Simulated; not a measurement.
Reaction (redistribution): `FC[Se][SiH3]` + `C[Se][BH][AlH2]` → `C[Se][Se][SiH3]` + `FC[BH][AlH2]`

Isolated molecules relaxed with PBE0-D4/def2-TZVP; ΔE leaves out vibrations. CBS: MP2 limit from def2 TZ/QZ plus the TZ coupled-cluster correction, frozen cores. DFT in def2-TZVPP. For Se outer-core shells are correlated without core-valence functions, which leaves a few kJ/mol of doubt a bond. Scalar relativity is left out up to krypton. Each species was taken in one conformer, which may not be the lowest. Close contacts that the SMILES don't draw, and that count in the energies: Al···F 2.14 Å in `FC[BH][AlH2]`.

Question: Is it downhill or uphill in electronic energy at CCSD(T)/CBS, and by how much? (Best estimate.)

Answer: Computed: Uphill: ΔE = +30.0 kJ/mol.

Question: What do these levels give: PBE, r2SCAN, SCS-MP2/def2-TZVPP, MP2/def2-QZVPP, MP2/CBS(def2), CCSD/CBS(def2)? (Estimate.)

Answer: the program gave: PBE 31.7, r2SCAN 27.2, SCS-MP2/def2-TZVPP 35.0, MP2/def2-QZVPP 33.7, MP2/CBS(def2) 31.3, CCSD/CBS(def2) 27.8 kJ/mol.

Largest T1 diagnostic among the species: 0.014.

In def2-TZVPP, CCSD(T) changes the Hartree–Fock value by +13.9 kJ/mol (the triples alone add +2.2 kJ/mol) and MP2 changes it by +15.2 kJ/mol.

Wall-clock times of runs on species here (9 to 10 atoms): PBE0-D4/def2-TZVPP single point (4 runs), 2.2 to 4.1 s each; PBE0-D4/def2-TZVP vibrational analysis (2 runs), 97 s to 3 min each. They ran on 2 to 4 threads of AMD EPYC 7B13 or Intel Xeon 6975P-C (where recorded). Some hosts were shared with other jobs. The program was a development build.
